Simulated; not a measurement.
Mc0.2+, configuration [Rn] 5f14 6d9.8 7s2 7p3 (fractional occupations, a model configuration).

Calculated with a radial shooting solver on a logarithmic mesh with Libxc functionals: scalar-relativistic Kohn-Sham, r2SCAN, spin-unpolarised, spherical densities, finite nucleus; meta-GGA in the generalised Kohn-Sham scheme; Fermi nuclear charge, rms radius 6.1 fm (estimated from 0.836 A^(1/3) + 0.57 fm).

Energy parts (hartree):
total: -50433.0228
kinetic: 68448.7634
electron-nucleus: -135908.3030
Hartree: 17743.9909
exchange-correlation: -717.4741

Orbitals (lengths in bohr, moments of r in powers of bohr):
| orbital | occ. | eigenvalue (hartree) | <r> | <1/r> |
|---|---|---|---|---|
| 1s | 2 | -7609.276 | 0.009298 | 201.3 |
| 2s | 2 | -1572.415 | 0.03909 | 47.51 |
| 2p | 6 | -1156.965 | 0.04012 | 32.57 |
| 3s | 2 | -425.2788 | 0.1025 | 16.78 |
| 3p | 6 | -314.6864 | 0.1131 | 12.77 |
| 3d | 10 | -251.2088 | 0.1048 | 11.41 |
| 4s | 2 | -123.7710 | 0.2185 | 7.300 |
| 4p | 6 | -87.98748 | 0.2475 | 5.832 |
| 4d | 10 | -63.77169 | 0.2561 | 5.194 |
| 4f | 14 | -41.83922 | 0.2425 | 4.817 |
| 5s | 2 | -33.24253 | 0.4306 | 3.450 |
| 5p | 6 | -21.34019 | 0.5009 | 2.789 |
| 5d | 10 | -12.40558 | 0.5623 | 2.392 |
| 5f | 14 | -4.26511 | 0.6556 | 1.973 |
| 6s | 2 | -6.65719 | 0.8645 | 1.602 |
| 6p | 6 | -3.31227 | 1.079 | 1.226 |
| 6d | 9.8 | -0.90227 | 1.462 | 0.8862 |
| 7s | 2 | -0.76844 | 2.048 | 0.6321 |
| 7p | 3 | -0.21007 | 3.156 | 0.3986 |

The highest occupied level is 7p at -5.716 eV. The electron density at the nucleus is 5.382e+07 e/bohr^3 (large components only).

The calculation behind this took 0.17 s (wall time) on one thread (processor not recorded).
